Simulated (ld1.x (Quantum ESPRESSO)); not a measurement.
promethium (Pm) TM: all-electron and pseudo phase curves

```
Element                 : promethium (Pm)
Generator               : ld1.x (Quantum ESPRESSO) 7.5
Type                    : norm-conserving Troullier–Martins (Kleinman–Bylander form)
Functional              : BLYP
Relativity              : scalar-relativistic
Frozen core             : [Kr] 4d10 5s2
Valence charge          : 13
Reference configuration : 4f5 5p6 5d0 6s2 6p0
Partial waves           : 6s (bound): rc 3.55 bohr; 5p (bound): rc 2.70 bohr; 5d (bound, empty): rc 3.20 bohr; 4f (bound): rc 1.30 bohr
Local potential         : all-electron potential smoothed inside 1.15 bohr (lloc = -1)
Core correction         : Bessel-smoothed model core inside 0.60 bohr
```

The phase is arctan(r·u′/u) with u = r·R(r), unwrapped; energies in Ry, scanned from -4 to 5 Ry. A pole is an energy at which the radial function vanishes at the test radius. The pseudo phase is shifted by a multiple of π to meet the all-electron one at the reference energy, and phase errors are pseudo minus all-electron; the curves can meet again beyond the range given. Levels narrower than the energy grid can be missing from the lists of poles. n/a: not evaluated, since a narrow level or a reset projector energy made the automatic matching unsafe.

```csv
channel,radius (bohr),reference energy (Ry),"poles, all-electron","poles, pseudo",unbroken range about the reference energy with phases within 0.05 rad,phase error 1 Ry above the reference energy (rad)
s,3.84,-0.25,"-3.05, 0.83","0.75, 3.57",-3.0 to 1.3,-0.018
p,3.84,-1.65,"-1.62, 1.62","-1.62, 1.72",n/a,n/a
d,3.84,-0.12,"0.20, 3.13","0.20, 2.97",below 1.3,-0.005
f,3.84,-0.14,"-0.12, 2.05","-0.12, 2.06",below 3.2,+0.008
```

Note: ghost states, extra bound levels that the all-electron valence spectrum of the same l lacks: s at -322.1 eV, s at -51.8 eV, p at -14.8 eV. A true bound ghost makes a file unfit for plane-wave use.

Phases in the d channel:

```json
{"E (Ry)": "-4.00", "all-electron": "1.439", "pseudo": "1.439"}
{"E (Ry)": "-3.76", "all-electron": "1.435", "pseudo": "1.435"}
{"E (Ry)": "-3.52", "all-electron": "1.430", "pseudo": "1.430"}
{"E (Ry)": "-3.28", "all-electron": "1.425", "pseudo": "1.425"}
{"E (Ry)": "-3.04", "all-electron": "1.419", "pseudo": "1.419"}
{"E (Ry)": "-2.80", "all-electron": "1.412", "pseudo": "1.412"}
{"E (Ry)": "-2.56", "all-electron": "1.405", "pseudo": "1.405"}
{"E (Ry)": "-2.32", "all-electron": "1.396", "pseudo": "1.396"}
{"E (Ry)": "-2.08", "all-electron": "1.385", "pseudo": "1.385"}
{"E (Ry)": "-1.84", "all-electron": "1.372", "pseudo": "1.372"}
{"E (Ry)": "-1.60", "all-electron": "1.356", "pseudo": "1.356"}
{"E (Ry)": "-1.36", "all-electron": "1.335", "pseudo": "1.335"}
{"E (Ry)": "-1.12", "all-electron": "1.306", "pseudo": "1.306"}
{"E (Ry)": "-0.88", "all-electron": "1.260", "pseudo": "1.260"}
{"E (Ry)": "-0.64", "all-electron": "1.177", "pseudo": "1.176"}
{"E (Ry)": "-0.40", "all-electron": "0.948", "pseudo": "0.947"}
{"E (Ry)": "-0.16", "all-electron": "-0.445", "pseudo": "-0.445"}
{"E (Ry)": "0.08", "all-electron": "-1.449", "pseudo": "-1.449"}
{"E (Ry)": "0.32", "all-electron": "-1.647", "pseudo": "-1.648"}
{"E (Ry)": "0.56", "all-electron": "-1.759", "pseudo": "-1.760"}
{"E (Ry)": "0.80", "all-electron": "-1.875", "pseudo": "-1.879"}
{"E (Ry)": "1.04", "all-electron": "-2.064", "pseudo": "-2.076"}
{"E (Ry)": "1.28", "all-electron": "-2.536", "pseudo": "-2.589"}
{"E (Ry)": "1.52", "all-electron": "-3.624", "pseudo": "-3.712"}
{"E (Ry)": "1.76", "all-electron": "-4.233", "pseudo": "-4.273"}
{"E (Ry)": "2.00", "all-electron": "-4.448", "pseudo": "-4.471"}
{"E (Ry)": "2.24", "all-electron": "-4.552", "pseudo": "-4.570"}
{"E (Ry)": "2.48", "all-electron": "-4.614", "pseudo": "-4.631"}
{"E (Ry)": "2.72", "all-electron": "-4.658", "pseudo": "-4.675"}
{"E (Ry)": "2.96", "all-electron": "-4.692", "pseudo": "-4.711"}
{"E (Ry)": "3.20", "all-electron": "-4.720", "pseudo": "-4.744"}
{"E (Ry)": "3.44", "all-electron": "-4.747", "pseudo": "-4.779"}
{"E (Ry)": "3.68", "all-electron": "-4.773", "pseudo": "-4.821"}
{"E (Ry)": "3.92", "all-electron": "-4.802", "pseudo": "-4.883"}
{"E (Ry)": "4.16", "all-electron": "-4.836", "pseudo": "-5.008"}
{"E (Ry)": "4.40", "all-electron": "-4.882", "pseudo": "-5.498"}
{"E (Ry)": "4.64", "all-electron": "-4.952", "pseudo": "-7.238"}
{"E (Ry)": "4.88", "all-electron": "-5.082", "pseudo": "-7.633"}
```

Time and hardware: the calculation behind this took 5.3 s of wall time on one thread (processor not recorded).
